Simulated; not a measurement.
**Nudged elastic band run: BH₄NSSi**

The input (input.yaml):

```yaml
crystal:
  periodic: [false, false, false]
  atoms:
    - { symbol: B, position_ang: [-0.163686, 1.541233, -1.546955] }
    - { symbol: "N", position_ang: [0.130508, 0.770862, -0.588482] }
    - { symbol: Si, position_ang: [0.514618, -0.309767, 0.702673] }
    - { symbol: S, position_ang: [-0.4392, -2.235093, 0.490866] }
    - { symbol: H, position_ang: [-0.439933, 2.266775, -2.448123] }
    - { symbol: H, position_ang: [0.113135, 0.3407, 1.995027] }
    - { symbol: H, position_ang: [1.979939, -0.627856, 0.700082] }
    - { symbol: H, position_ang: [-1.69537, -1.746854, 0.694903] }
basis:
  gaussian: { orbitals: def2-SVP }
hamiltonian:
  xc: pbe
  dispersion: d4
neb:
  order_check: false
  images: 7
  f_tol: 0.05
  max_iterations: 60
  final_atoms:
    - { symbol: B, position_ang: [-0.64176065, 0.52785174, -2.02452092] }
    - { symbol: "N", position_ang: [0.00724995, 0.91577803, -0.85713112] }
    - { symbol: Si, position_ang: [0.49317407, -0.0995645, 0.53274959] }
    - { symbol: S, position_ang: [-0.42516517, -2.03158424, 0.39271449] }
    - { symbol: H, position_ang: [0.1803534, 1.93279948, -0.79376649] }
    - { symbol: H, position_ang: [0.11592723, 0.66629007, 1.76772639] }
    - { symbol: H, position_ang: [1.96735937, -0.36685724, 0.5193842] }
    - { symbol: H, position_ang: [-1.69712719, -1.54471335, 0.46283485] }
  initial_path:
    images:
      - { positions_ang: [[-0.163686, 1.541233, -1.546955], [0.130508, 0.770862, -0.588482], [0.514618, -0.309767, 0.702673], [-0.4392, -2.235093, 0.490866], [-0.439933, 2.266775, -2.448123], [0.113135, 0.3407, 1.995027], [1.979939, -0.627856, 0.700082], [-1.69537, -1.746854, 0.694903]] }
      - { positions_ang: [[-0.17113484, 1.44316527, -1.66354218], [0.12373327, 0.73426957, -0.66941716], [0.51589801, -0.27061281, 0.66459247], [-0.44248818, -2.19574044, 0.52693526], [-0.39136786, 2.1744342, -2.06790525], [0.08886261, 0.41981513, 1.90920241], [1.96922272, -0.58757017, 0.66876386], [-1.69271472, -1.71776075, 0.63136158]] }
      - { positions_ang: [[-0.17858368, 1.34509754, -1.78012935], [0.11695854, 0.69767713, -0.75035232], [0.51717802, -0.23145862, 0.62651195], [-0.44577636, -2.15638789, 0.56300453], [-0.34280272, 2.0820934, -1.6876875], [0.06459021, 0.49893025, 1.82337782], [1.95850644, -0.54728433, 0.63744572], [-1.69005944, -1.68866749, 0.56782016]] }
      - { positions_ang: [[-0.18603252, 1.24702982, -1.89671653], [0.11018381, 0.6610847, -0.83128748], [0.51845802, -0.19230443, 0.58843142], [-0.44906454, -2.11703533, 0.59907379], [-0.29423758, 1.9897526, -1.30746976], [0.04031782, 0.57804538, 1.73755323], [1.94779015, -0.5069985, 0.60612758], [-1.68740416, -1.65957424, 0.50427874]] }
      - { positions_ang: [[-0.19348136, 1.14896209, -2.01330371], [0.10340907, 0.62449226, -0.91222264], [0.51973803, -0.15315023, 0.55035089], [-0.45235272, -2.07768277, 0.63514306], [-0.24567244, 1.8974118, -0.92725201], [0.01604543, 0.65716051, 1.65172865], [1.93707387, -0.46671266, 0.57480944], [-1.68474888, -1.63048099, 0.44073731]] }
      - { positions_ang: [[-0.30555118, 0.9936845, -2.01610801], [0.07936929, 0.69731371, -0.89844976], [0.51309704, -0.1397538, 0.54595057], [-0.44555583, -2.06615814, 0.57453592], [-0.13916598, 1.90625872, -0.89388063], [0.04101588, 0.6594429, 1.68072808], [1.94464525, -0.44174881, 0.56095313], [-1.68784346, -1.60903908, 0.4462617]] }
      - { positions_ang: [[-0.41762101, 0.83840691, -2.01891231], [0.05532951, 0.77013515, -0.88467688], [0.50645605, -0.12635737, 0.54155024], [-0.43875895, -2.0546335, 0.51392877], [-0.03265952, 1.91510564, -0.86050925], [0.06598633, 0.66172529, 1.70972752], [1.95221662, -0.41678495, 0.54709682], [-1.69093804, -1.58759717, 0.45178608]] }
      - { positions_ang: [[-0.52969083, 0.68312933, -2.02171662], [0.03128973, 0.84295659, -0.870904], [0.49981506, -0.11296093, 0.53714992], [-0.43196206, -2.04310887, 0.45332163], [0.07384694, 1.92395256, -0.82713787], [0.09095678, 0.66400768, 1.73872696], [1.959788, -0.3918211, 0.53324051], [-1.69403262, -1.56615526, 0.45731046]] }
      - { positions_ang: [[-0.64176065, 0.52785174, -2.02452092], [0.00724995, 0.91577803, -0.85713112], [0.49317407, -0.0995645, 0.53274959], [-0.42516517, -2.03158424, 0.39271449], [0.1803534, 1.93279948, -0.79376649], [0.11592723, 0.66629007, 1.76772639], [1.96735937, -0.36685724, 0.5193842], [-1.69712719, -1.54471335, 0.46283485]] }
```

Command:

```bash
$ dft run input.yaml --threads 2 --pin off --max-ram 3072MiB --backend cpu --events-out ev --progress --plain --runs-dir out
```

Output, in part (warnings, iteration lines, the closing report on the highest movable image, with atoms numbered from 0):

```
NEB end point (image 0): max|allowed force component| = 3.820e-3 eV/Å (the criterion of neb.relax_end_points is 1.000e-2)
NEB end point (image 8): max|allowed force component| = 1.704e-2 eV/Å (the criterion of neb.relax_end_points is 1.000e-2)
NEB iter   1: max|band force component| = 3.669e1 eV/Å  barrier→ = 6.7917 eV  barrier← = 4.5924 eV  Δτ_max = 0.2000 Å  (240 SCF iters)
NEB iter   2: max|band force component| = 4.044e0 eV/Å  barrier→ = 3.0647 eV  barrier← = 0.8654 eV  Δτ_max = 0.1959 Å  (223 SCF iters)
NEB iter   3: max|band force component| = 2.246e0 eV/Å  barrier→ = 2.9697 eV  barrier← = 0.7704 eV  Δτ_max = 0.1889 Å  (197 SCF iters)
NEB iter   4: max|band force component| = 1.718e0 eV/Å  barrier→ = 2.8623 eV  barrier← = 0.6631 eV  Δτ_max = 0.1196 Å  (198 SCF iters)
NEB iter   5: max|band force component| = 8.567e-1 eV/Å  barrier→ = 2.7675 eV  barrier← = 0.5683 eV  Δτ_max = 0.2000 Å  (199 SCF iters)
NEB iter   6: max|band force component| = 1.830e0 eV/Å  barrier→ = 2.8311 eV  barrier← = 0.6319 eV  Δτ_max = 0.0994 Å  (201 SCF iters)
NEB iter   7: max|band force component| = 1.411e0 eV/Å  barrier→ = 2.8739 eV  barrier← = 0.6747 eV  Δτ_max = 0.0991 Å  (193 SCF iters)
NEB iter   8: max|band force component| = 9.360e-1 eV/Å  barrier→ = 2.8396 eV  barrier← = 0.6404 eV  CI = image 4  Δτ_max = 0.1321 Å  (194 SCF iters)
NEB iter   9: max|band force component| = 5.347e-1 eV/Å  barrier→ = 3.0299 eV  barrier← = 0.8307 eV  CI = image 4  Δτ_max = 0.1963 Å  (201 SCF iters)
NEB iter  10: max|band force component| = 6.532e-1 eV/Å  barrier→ = 3.0616 eV  barrier← = 0.8623 eV  CI = image 4  Δτ_max = 0.1010 Å  (194 SCF iters)
NEB iter  11: max|band force component| = 1.788e-1 eV/Å  barrier→ = 3.0145 eV  barrier← = 0.8153 eV  CI = image 4  Δτ_max = 0.1975 Å  (194 SCF iters)
NEB iter  12: max|band force component| = 6.771e-1 eV/Å  barrier→ = 3.0112 eV  barrier← = 0.8119 eV  CI = image 4  Δτ_max = 0.0972 Å  (193 SCF iters)
NEB iter  13: max|band force component| = 2.248e-1 eV/Å  barrier→ = 3.0107 eV  barrier← = 0.8114 eV  CI = image 4  Δτ_max = 0.0781 Å  (196 SCF iters)
NEB iter  14: max|band force component| = 1.757e-1 eV/Å  barrier→ = 3.0104 eV  barrier← = 0.8111 eV  CI = image 4  Δτ_max = 0.0152 Å  (189 SCF iters)
NEB iter  15: max|band force component| = 4.852e-2 eV/Å  barrier→ = 3.0102 eV  barrier← = 0.8110 eV  CI = image 4  Δτ_max = 0.0000 Å  (376 SCF iters)
Total energy: -20923.77567196 eV, -768.9345732999 hartree
Atom 0 at     0.007389     1.289510    -2.091718 Å, force    -0.003694    -0.007654    -0.004737 eV/Å
Atom 1 at     0.180290     0.696051    -0.928877 Å, force     0.009221    -0.004849     0.020233 eV/Å
Atom 2 at     0.501744    -0.232410     0.547713 Å, force    -0.002458     0.015779    -0.018045 eV/Å
Atom 3 at    -0.468693    -2.146528     0.568904 Å, force    -0.012324    -0.003527     0.002354 eV/Å
Atom 4 at    -0.500103     1.885092    -1.001123 Å, force    -0.001143     0.006946     0.002308 eV/Å
Atom 5 at     0.042139     0.663581     1.657683 Å, force     0.001028    -0.002445    -0.001343 eV/Å
Atom 6 at     1.964463    -0.532794     0.635238 Å, force    -0.000262    -0.000184     0.001573 eV/Å
Atom 7 at    -1.727218    -1.622502     0.612171 Å, force     0.009631    -0.004064    -0.002343 eV/Å
Dipole moment:    -0.099057    -0.085358     0.589431 e Å
```

The forces met the threshold. Neighbouring images differ by up to 1.4 eV, so the band resolves the path poorly. A vibrational analysis at the climbing image gives one clearly imaginary mode, 1334i cm⁻¹: a first-order saddle point. The orbitals stay closed-shell, which can raise the energy where a bond breaks towards radicals; this wasn't checked here.

Final band (atoms are numbered from 1 in the order of the input):

```
image  path coordinate (Å)  energy (kJ/mol)  B1–H5 (Å)  N2–H5 (Å)
    0                 0.00              0.0       1.19       2.45
    1                 0.59              7.6       1.19       2.45
    2                 1.19             34.2       1.17       2.40
    3                 1.78            157.3       1.18       1.99
    4                 2.38            290.4       1.34       1.37
    5                 2.89            222.1       1.81       1.05
    6                 3.41            213.0       2.05       1.03
    7                 3.92            212.8       2.03       1.03
    8                 4.43            212.2       2.04       1.03
```

The run took 2.3 min on 2 threads of Intel(R) Xeon(R) Platinum 8488C (Sapphire Rapids), on a shared host, peak memory 0.14 GiB.
